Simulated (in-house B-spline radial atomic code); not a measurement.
A radial electron density 4πr²n(r) was computed for an atom or ion in its tabulated ground configuration with a B-spline radial code for spherical atoms; method: Dirac-Hartree-Fock, average of configuration. Columns: r (bohr), 4πr²n(r) (electrons per bohr), bar.

```
0.000254    3.462 #
0.000299    4.431 #
0.000353    5.667 #
0.000417    7.224 ##
0.000492    9.154 ##
 0.00058    11.54 ###
0.000685    14.52 ####
0.000808    18.16 #####
0.000953     22.6 ######
 0.00112    27.84 #######
 0.00133    34.53 #########
 0.00157     42.2 ###########
 0.00185    51.03 #############
 0.00218    61.13 ################
 0.00257    72.45 ###################
 0.00303    84.76 ######################
 0.00358    97.82 ##########################
 0.00423    110.9 #############################
 0.00499    122.9 ################################
 0.00588      133 ###################################
 0.00694    140.3 #####################################
 0.00819    143.7 ######################################
 0.00966      143 #####################################
  0.0114    138.5 ####################################
  0.0135    131.8 ##################################
  0.0159    126.1 #################################
  0.0187    124.4 ################################
  0.0221    129.2 ##################################
  0.0261    140.9 #####################################
  0.0308      156 #########################################
  0.0363    167.5 ############################################
  0.0428    168.4 ############################################
  0.0505      155 ########################################
  0.0596    131.6 ##################################
  0.0703    109.8 #############################
   0.083    100.8 ##########################
  0.0979    105.9 ############################
   0.116    113.3 ##############################
   0.136    107.6 ############################
   0.161    82.77 ######################
    0.19    49.57 #############
   0.224    22.28 ######
   0.264    7.216 ##
   0.312    1.555 
   0.368   0.2185 
   0.434  0.01838 
   0.512 0.0008417
```

Question: Which atom or ion is it?
A. Np70+
B. Pu70+
C. Pa70+
D. U70+

Answer: A. The area under the curve, ∫4πr²n dr = ∫r·4πr²n d(ln r) on this logarithmic grid, is 23 electrons, which only this option has. The configuration is [Ar] 3d5.

Run time: a run of the calculation behind this took 0.48 s on one thread (processor not recorded).
